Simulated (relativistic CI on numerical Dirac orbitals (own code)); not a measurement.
Electric-dipole lines of Bk⁶⁺

Method of calculation: Dirac-Coulomb-Breit CI, KLI orbitals optimised for each configuration, model QED, unscaled Slater integrals (own radial code, finite nucleus).

Configurations in the expansion (outside the closed core [Xe] 4f14 5d10 6p6): 5f5 6s2, 5f4 6s2 6d, 5f4 6s2 7s, 5f4 6s2 5g, 5f4 6s2 7d, 5f6 6s, 5f4 6s2 8s, 5f4 6s2 9s, 5f4 6s 7s2, 5f3 6s2 7s2, 5f2 6s2 6d 7s2, 5f2 6s2 5g 7s2, 5f2 6s2 7s2 7d, 5f2 6s2 7s2 8s. Double excitations out of closed p, d and f shells are left out; levels of such configurations are missing from the list, as are those of other unlisted configurations, and high levels can miss mixing partners.

```tsv
λ vac (nm)	Lower	Upper	A (s⁻¹)	log gf	S velocity/length
48.025	5f5 6s2 6H°_11/2 [7]	5f4 6s2 6d 6G_9/2 [360]	2.42e+09	-0.08	0.69
48.107	5f5 6s2 6H°_9/2 [3]	5f4 6s2 6d 6G_7/2 [319]	2.61e+09	-0.14	0.69
48.299	5f5 6s2 6H°_7/2 [2]	5f4 6s2 6d 6G_5/2 [285]	2.26e+09	-0.32	0.71
49.014	5f5 6s2 6H°_11/2 [7]	5f4 6s2 6d 4H_9/2 [324]	1.99e+09	-0.14	0.71
49.201	5f5 6s2 6H°_7/2 [2]	5f4 6s2 6d 6G_5/2 [261]	2.31e+09	-0.30	0.73
50.110	5f5 6s2 6H°_5/2 [1]	5f4 6s2 6d 6G_3/2 [225]	3.80e+09	-0.24	0.76
50.358	5f5 6s2 6H°_15/2 [10]	5f4 6s2 6d 4K_13/2 [321]	1.92e+09	0.01	0.75
51.043	5f5 6s2 6H°_9/2 [3]	5f4 6s2 6d 6G_9/2 [255]	1.82e+09	-0.15	0.74
51.490	5f5 6s2 6H°_7/2 [2]	5f4 6s2 6d 6H_7/2 [227]	3.39e+09	0.03	0.75
51.534	5f5 6s2 4M°_17/2 [21]	5f4 6s2 6d 4M_17/2 [385]	3.73e+09	0.43	0.78
51.552	5f5 6s2 6H°_13/2 [9]	5f4 6s2 6d 6H_13/2 [283]	1.49e+09	-0.08	0.75
51.743	5f5 6s2 6H°_9/2 [3]	5f4 6s2 6d 6H_9/2 [244]	2.40e+09	-0.02	0.76
51.779	5f5 6s2 6H°_5/2 [1]	5f4 6s2 6d 6H_5/2 [214]	4.65e+09	0.05	0.75
51.800	5f5 6s2 6F°_5/2 [4]	5f4 6s2 6d 6F_5/2 [249]	3.48e+09	-0.08	0.76
52.232	5f5 6s2 4M°_15/2 [13]	5f4 6s2 6d 2L_15/2 [311]	1.84e+09	0.08	0.79
52.330	5f5 6s2 6H°_13/2 [9]	5f4 6s2 6d 6H_13/2 [268]	3.17e+09	0.26	0.77
52.450	5f5 6s2 6H°_15/2 [10]	5f4 6s2 6d 4I_15/2 [274]	4.69e+09	0.49	0.78
54.192	5f5 6s2 6H°_9/2 [3]	5f4 6s2 6d 6I_11/2 [216]	1.24e+09	-0.18	0.84
54.874	5f5 6s2 6H°_7/2 [2]	5f4 6s2 6d 6I_9/2 [206]	1.53e+09	-0.16	0.86
55.232	5f5 6s2 6H°_5/2 [1]	5f4 6s2 6d 6I_7/2 [202]	2.00e+09	-0.14	0.87
```

Terms are leading LS components. Brackets give the number of a level in order of energy, since labels repeat. The list gives strong lines, with weight on those to low levels, among the lowest 400 of 5537 levels, so that lines to higher ones, which can be the strongest, are missing. Levels whose partners in the same complex of configurations lie outside the list can be far off, and so can their lines. Rates are taken at the computed energies, electric ones in the length gauge. A velocity-to-length ratio far from 1 marks an uncertain rate.

At this charge configurations can still be misplaced by up to about 7 % of their energy. Terms inside the open d or f shell come out 10 to 20 % too wide with unscaled integrals. Levels and lines within the n = 5 or 6 shells can be off by up to 10 % or somewhat more, and those that change n by about 2 %, since core polarisation is missing.

LS names give the leading component of a level, which can be under half, so a name can repeat, a term be missing and a line seem to break the LS rules.

The run behind this took 5.8 s of wall time on one thread of Arm Neoverse V2. The host was shared with other jobs.
